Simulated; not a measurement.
Values are calculated unless marked as measured or tabulated.
Ra LXVII, configuration [Ar] 3d4.

Level of theory: scalar-relativistic Kohn-Sham, LB94 model potential, spin-polarised, spherical densities, finite nucleus; open shells are filled with parallel spins first (spin-orbit coupling, left out, can overturn this in heavy ions); Fermi nuclear charge, rms radius 5.7211 fm (a radial shooting solver on a logarithmic mesh with Libxc functionals).

Energy parts (eV):
| part | energy |
|---|---|
| kinetic | 657065.09 |
| electron-nucleus | -1269674.08 |
| Hartree | 65711.60 |
(The LB94 potential has no energy functional, so no total or exchange-correlation energy is given.)

Orbitals (lengths in bohr, moments of r in powers of bohr; r(90%) holds 90 % of the orbital's charge):
orbital	occ.	eigenvalue (eV)	r(90%)
1s down	1	-109438.7	0.0268
1s up	1	-109438.0	0.0268
2s up	1	-24104.75	0.0947
2s down	1	-24104.14	0.0946
2p up	3	-21107.30	0.0913
2p down	3	-21107.29	0.0912
3s up	1	-9176.464	0.221
3s down	1	-9145.762	0.221
3p up	3	-8317.862	0.226
3p down	3	-8287.837	0.227
3d up	4	-7624.705	0.208
3d down	0	-7595.386	0.208

The highest occupied level is 3d up at -7624.7 eV. The density falls to 0.001 e/bohr^3 at r = 0.50 bohr. Summed over all electrons, <r^2> = 0.3317 bohr^2, which gives a Langevin (diamagnetic) susceptibility term of -0.263 x 10^-6 cm^3/mol. For comparison, the ionisation energy in NIST's Atomic Spectra Database is 7720 eV (theoretical). In exact Kohn-Sham theory the highest level is minus the ionisation energy, but local and semilocal functionals leave it too shallow, through self-interaction and a potential that decays too fast; potentials with the right tail come closer.

Time and hardware: the calculation behind this needed 0.24 s of wall time on one thread (processor not recorded).
